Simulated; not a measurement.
A set of 12 reactions (group exchange), with CCSD(T)/CBS values in kJ/mol:

| reaction | ΔE |
| --- | --- |
| `CO[SiH2][GeH3]` + CH₄ → `C[SiH2][GeH3]` + CH₃OH | 89.6 |
| `F[SiH2][CH2][GeH3]` + `OC1=CC1` → `[GeH3][C]1=CC1` + `OC[SiH2]F` | 37.0 |
| `CCB(O)OC` + `FCI` → `COB(O)F` + `CCCI` | -208.2 |
| `[CH3][Al]([CH3])[O]BCl` + CH₄ → `[CH3][AlH][CH3]` + `COBCl` | 273.3 |
| `CCCCCCCCCCC` + `CCO` → `CCCCCCCCCCO` + `CCC` | 2.1 |
| `CB[Si](F)(F)F` + `C[SiH3]` → `CB[SiH2]C` + `F[SiH](F)F` | 2.0 |
| `N[SiH2][NH][InH2]` + `C#N` → `N#[C][InH2]` + `N[SiH2]N` | 13.5 |
| `CO[Si](S)(Cl)OC` + `CC(O)F` → `CO[SiH](S)Cl` + `COC(C)(O)F` | 137.9 |
| `CB(F)[SeH]` + `Fc1ccccc1` → `FB(F)[SeH]` + `Cc1ccccc1` | -168.2 |
| `[NH2][AlH][SiH3]` + `CC=C=N` → `CC([SiH3])=C=N` + `[NH2][AlH2]` | -11.2 |
| `[SiH3][Se][GeH3]` + `CO[SiH](Cl)Cl` → `CO[Si]([SiH3])(Cl)Cl` + `[GeH3][SeH]` | 68.7 |
| `[NH2][ZnH]` + `CCN` → `NC[CH2][ZnH]` + NH₃ | 30.6 |

Gas-phase electronic energies from the program, PBE0-D4/def2-TZVP geometries. CBS: MP2 limit from def2 TZ/QZ plus the TZ coupled-cluster correction, frozen cores. This one scheme is used for every species. Functionals use def2-TZVPP. B3LYP here is the variant with VWN-RPA as its local correlation; programs differ in this. Elements past krypton have def2 core potentials. For Ge, I, In, Se outer-core shells are correlated without core-valence functions, which leaves a few kJ/mol of doubt a bond. Scalar relativity is left out up to krypton. Each species was taken in one conformer, which may not be the lowest. Close contacts that the SMILES don't draw, and that count in the energies: Cl···Al 2.55 Å in `[CH3][Al]([CH3])[O]BCl`; In···N 2.39 Å in `N[SiH2][NH][InH2]`; Zn···N 2.48 Å in `NC[CH2][ZnH]`.

Problem. Give the mean, mean absolute and largest difference (level minus CCSD(T)/CBS, kJ/mol) for: r2SCAN-D4, PBE0-D4, B3LYP-D4, ωB97M-V, B2PLYP, PBE0, B3LYP, MP2/def2-TZVPP, SCS-MP2/def2-TZVPP, CCSD/def2-TZVPP, CCSD(T)/def2-TZVPP, HF/def2-QZVPP, MP2/def2-QZVPP, CCSD/CBS(def2). (Estimate.)

Solution. The program gave:
```tsv
level	mean	mean absolute	largest
r2SCAN-D4	1.5	5.2	11.3
PBE0-D4	-0.6	7.8	-13.3
B3LYP-D4	0.1	6.0	-16.1
ωB97M-V	-0.7	4.8	-14.4
B2PLYP	-0.5	4.6	-17.7
PBE0	-0.9	9.4	-19.1
B3LYP	-0.4	9.0	-27.0
MP2/def2-TZVPP	-1.6	4.8	-12.5
SCS-MP2/def2-TZVPP	-2.0	4.2	-10.3
CCSD/def2-TZVPP	-2.2	2.9	-13.3
CCSD(T)/def2-TZVPP	-1.9	2.3	-8.5
HF/def2-QZVPP	-3.3	10.9	-40.0
MP2/def2-QZVPP	-0.4	5.4	-13.4
CCSD/CBS(def2)	-0.3	1.8	-4.8
```

The largest T1 diagnostic in the set is 0.016, for `[NH2][ZnH]` (customary mark 0.02).

CCSD(T)/CBS is a level of theory with its own doubt, and the functionals carry their triple-zeta basis error, so these figures describe this set and don't rank the functionals.

Wall-clock times of runs on species here (3 to 35 atoms): PBE0-D4/def2-TZVPP single point (47 runs), 0.25 to 22 s each on 2 to 11 threads, plus one NVIDIA H100 GPU for 7 of the runs; B97M-V/def2-TZVPP single point (40 runs), 0.85 to 44 s each on 2 to 11 threads, plus one NVIDIA H100 GPU for 3 of the runs; MP2/def2-QZVPP single point (38 runs), 2.9 to 53 s each on 2 to 11 threads, plus one NVIDIA H100 GPU for 9 of the runs; PBE0-D4/def2-TZVP vibrational analysis (37 runs), 1.7 s to 4.7 min each on 2 to 4 threads, plus one NVIDIA H100 GPU for 2 of the runs. They ran on various AMD EPYC, Arm Neoverse and Intel Xeon processors (where recorded). Some hosts and some GPUs were shared with other jobs. The program was a development build.
